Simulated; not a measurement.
The multiplicity was assumed; other spin states weren't computed.

Cartesian coordinates (Å):
```xyz
25

Ti     0.0004    -0.0020    -0.0100
C      1.2141    -0.0055     1.9643
H      2.3043    -0.0103     1.9385
C      0.3822     1.1506     1.9640
H      0.7239     2.1858     1.9379
C     -0.9743     0.7167     1.9659
H     -1.8534     1.3614     1.9413
C     -0.9809    -0.7076     1.9674
H     -1.8659    -1.3443     1.9439
C      0.3716    -1.1538     1.9665
H      0.7037    -2.1922     1.9432
C      1.6440     0.0026    -1.4723
H      2.7272     0.0040    -1.3242
C      1.0220     1.2885    -1.4706
H      1.6959     2.1358    -1.3169
C     -0.3705     1.6041    -1.4682
H     -0.6125     2.6587    -1.3098
C     -1.4858     0.7124    -1.4662
H     -2.4618     1.1806    -1.3119
C     -1.4836    -0.7162    -1.4692
H     -2.4583    -1.1881    -1.3178
C     -0.3656    -1.6046    -1.4745
H     -0.6046    -2.6606    -1.3213
C      1.0259    -1.2851    -1.4755
H      1.7022    -2.1310    -1.3251
```
Charge 0, multiplicity 1.

**Question.** Predict the dipole moment, HOMO–LUMO gap, LUMO, charge on the central atom (Mulliken), total energy and HOMO from PBE0-D3(BJ)/def2-TZVP // r2SCAN-D4/def2-SVP.

**Answer.** 
```yaml
dipole_moment: 1.50 D
HOMO–LUMO gap: 3.84 eV
LUMO: -1.45 eV
charge on the central atom (Mulliken): 0.59 e
total_energy: -1313.4507 Ha
HOMO: -5.29 eV
```
